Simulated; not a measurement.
Ionisation ladder of chlorine, from Cl6+ to Cl8+. Each ion is in the ground configuration listed by NIST, and IE = E(next ion) - E(this ion). Calculated with a radial shooting solver on a logarithmic mesh with Libxc functionals: Dirac Kohn-Sham, PBEsol, spin-unpolarised, spherical densities, point nucleus; open shells fill j = l - 1/2 first.

species  configuration  IE, Delta-SCF (eV)  -e(HOMO) (eV)   HOMO  <r> HOMO (bohr)  IE, NIST (eV)  kind  error (eV)
Cl6+          [Ne] 3s1              113.74         105.66  3s1/2             1.27         114.20  exp.        -0.5
Cl7+              [Ne]              349.18         322.38  2p3/2            0.401         348.31  exp.        +0.9
Cl8+      [He] 2s2 2p5              404.63         376.44  2p3/2            0.387         400.85  exp.        +3.8

Reference values: NIST Atomic Spectra Database (exp. = measured, semi-emp. = semi-empirical, theory = theoretical value adopted there). The ionisation energy per charge of the ion left behind rises most, in proportion, at Cl7+ ([Ne]), from 16.248 to 43.647 eV. Against the entries that are not theoretical the mean signed error is +0.3 % and the largest +0.9 %. Spin polarisation and multiplet splitting are left out, so open shells lie too high by an amount that depends on their filling.

Beside tabulated values, note that spin-unpolarised runs miss the spin-polarisation part of the exchange energy of open shells.

Run times: 4 timed runs behind this needed 0.05 to 3.3 s of wall time each, on one thread (processor not recorded).
